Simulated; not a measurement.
Fractional charge and spin in the 7s shell of meitnerium: the spin-up occupation runs from 0 to 1 and the spin-down occupation from 0 to 1; the fullest corner is Mt, [Rn] 5f14 6d(up 3.5, down 3.5) 7s(up 1, down 1). Method: scalar-relativistic Kohn-Sham, r2SCAN, spin-polarised, spherical densities, finite nucleus; meta-GGA in the generalised Kohn-Sham scheme; Fermi nuclear charge, rms radius of each element as measured or else 0.836 A^(1/3) + 0.57 fm; computed with a radial shooting solver on a logarithmic mesh with Libxc functionals. Energy (eV) minus the two flat planes that join the four corners (they meet along the diagonal where the two added fractions sum to one electron); zero is where a piecewise linear energy would lie.

\begin{tabular}{lrrrrr}
down \ up & 0 & 0.25 & 0.5 & 0.75 & 1 \\ \hline
0 & 0.000 & -0.680 & -0.903 & -0.674 & 0.000 \\
0.25 & -0.680 & -0.813 & -0.496 & 0.263 & -0.629 \\
0.5 & -0.903 & -0.496 & 0.351 & -0.455 & -0.833 \\
0.75 & -0.674 & 0.263 & -0.455 & -0.748 & -0.621 \\
1 & 0.000 & -0.629 & -0.833 & -0.621 & 0.000 \\
\end{tabular}

Corners above the fullest one (they belong to Mt+ and the next ion): (up 1, down 0) 11.645 eV, (up 0, down 1) 11.645 eV, (up 0, down 0) 31.646 eV. With half an added electron in each spin the energy lies 0.351 eV from the planes, and with half an added electron in spin up alone -0.903 eV. The planes are only a guide here: the flat-plane condition holds for ground states with one frontier orbital, while this shell lies below other occupied shells, so the corners above the fullest one are inner-hole states and not the ground states of those ions.

Time and hardware: 15 timed runs behind this took 0.27 to 0.29 s of wall time each (median 0.29 s), on one thread (processor not recorded).
